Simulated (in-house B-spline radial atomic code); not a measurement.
Radial electron density of Bk, [Rn] 5f9 7s2. Level of theory: scalar-relativistic (X2C) PBE0, spin-polarised, spherical fractional occupations, exact exchange averaged over the configuration, Fermi nucleus of rms radius 5.81532 fm; calculated with an all-electron radial atomic-structure program (B-spline basis).

One-electron X2C: radii and densities carry no picture-change correction, so inner-shell <1/r> comes out high (for 1s by about 2 % at Z = 33, 5 % at 54, 10 % at 75, 30 % at 118) and <r> low.

Columns: r (bohr), 4πr²n(r) (electrons per bohr), bar.

```
0.000206    8.857 ##
0.000261    11.78 ###
0.000331    15.52 ####
 0.00042    20.29 #####
0.000533    26.32 ######
0.000676    33.84 ########
0.000857    43.11 ##########
 0.00109    54.53 ############
 0.00138    67.82 ###############
 0.00175     83.2 ###################
 0.00221    99.82 #######################
 0.00281    117.5 ###########################
 0.00356    133.9 ##############################
 0.00451      147 #################################
 0.00572    154.3 ###################################
 0.00725    153.7 ###################################
  0.0092    145.3 #################################
  0.0117    132.6 ##############################
  0.0148    124.1 ############################
  0.0187    128.6 #############################
  0.0238    150.6 ##################################
  0.0301    179.4 #########################################
  0.0382    194.2 ############################################
  0.0484    180.4 #########################################
  0.0614    155.7 ###################################
  0.0779    157.1 ####################################
  0.0987    182.9 #########################################
   0.125    180.2 #########################################
   0.159    136.3 ###############################
   0.201    118.8 ###########################
   0.255    137.6 ###############################
   0.323    120.9 ###########################
    0.41    70.91 ################
    0.52    48.27 ###########
   0.659     45.2 ##########
   0.836    34.04 ########
    1.06    21.79 #####
    1.34     14.5 ###
     1.7    8.634 ##
    2.16    4.007 #
    2.74    1.681 
    3.47   0.8871 
     4.4   0.5312 
    5.58   0.2452 
    7.08  0.07276 
    8.97  0.01281 
    11.4 0.001123 
    14.4 4.778e-05
```

On this grid the curve has 4 maxima, near 0.00572, 0.0382, 0.0987, 0.255 bohr.

The 5f down radial function P(r) = rR(r), positive near the nucleus:

| r (bohr) | P |
| --- | --- |
| 0.0187 | 0.001657 |
| 0.0301 | 0.008055 |
| 0.0484 | 0.03435 |
| 0.0779 | 0.1202 |
| 0.125 | 0.3072 |
| 0.201 | 0.4853 |
| 0.323 | 0.2646 |
| 0.52 | -0.4602 |
| 0.836 | -0.9439 |
| 1.34 | -0.7631 |
| 2.16 | -0.3818 |
| 3.47 | -0.1401 |
| 5.58 | -0.03784 |
| 8.97 | -0.005807 |

Timing: the run behind this took 0.81 s of wall time on one thread (processor not recorded).
